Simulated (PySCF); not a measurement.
**Polarisability and C₆ of Sg⁷⁵⁺ (seaborgium, charge +75)**

[Ar] 3d10 4s2 4p1, 2P determinant. Calculation: PySCF 2.14, in an even-tempered Gaussian basis (17 s from 14 bohr⁻², ratio 2.5; 14 p from 18 bohr⁻², ratio 2.5; 7 d from 32 bohr⁻², ratio 2.5; 4 f from 83 bohr⁻², ratio 2.7; 4 g from 120 bohr⁻², ratio 2.7); scalar relativity by spin-free X2C-1e. Coupled (time-dependent) response in atomic units; α is the mean over directions.

```csv
method,mean α (bohr³),"α xx, yy, zz",C₆ (like pair),S(−4)
UHF,0.003419,"0.003722, 0.002813, 0.003722",0.0002812,4.641e-06
PBE0,0.003373,"0.003663, 0.002793, 0.003663",0.0002761,4.527e-06
```

S(−4) is the Cauchy moment in α(ω) = α(0) + S(−4) ω² + …

Spin-orbit coupling is absent.

α(iu) at UHF:

```json
{"u (hartree)": "0", "α(iu) (bohr³)": "0.003419"}
{"u (hartree)": "3.00", "α(iu) (bohr³)": "0.003378"}
{"u (hartree)": "6.00", "α(iu) (bohr³)": "0.003261"}
{"u (hartree)": "12.0", "α(iu) (bohr³)": "0.002872"}
{"u (hartree)": "18.0", "α(iu) (bohr³)": "0.002415"}
{"u (hartree)": "24.0", "α(iu) (bohr³)": "0.001999"}
{"u (hartree)": "30.0", "α(iu) (bohr³)": "0.001660"}
{"u (hartree)": "45.0", "α(iu) (bohr³)": "0.001112"}
{"u (hartree)": "60.0", "α(iu) (bohr³)": "0.0008218"}
{"u (hartree)": "90.0", "α(iu) (bohr³)": "0.0005478"}
{"u (hartree)": "150", "α(iu) (bohr³)": "0.0003394"}
```

For an ion, C₆ is the dispersion term alone; charge-induced terms of lower order in 1/R come first.

The components differ because the open shell of this determinant is not spherical; for a pure term their mean is the scalar polarisability.

Spin-orbit coupling, absent here, splits the open shell strongly.
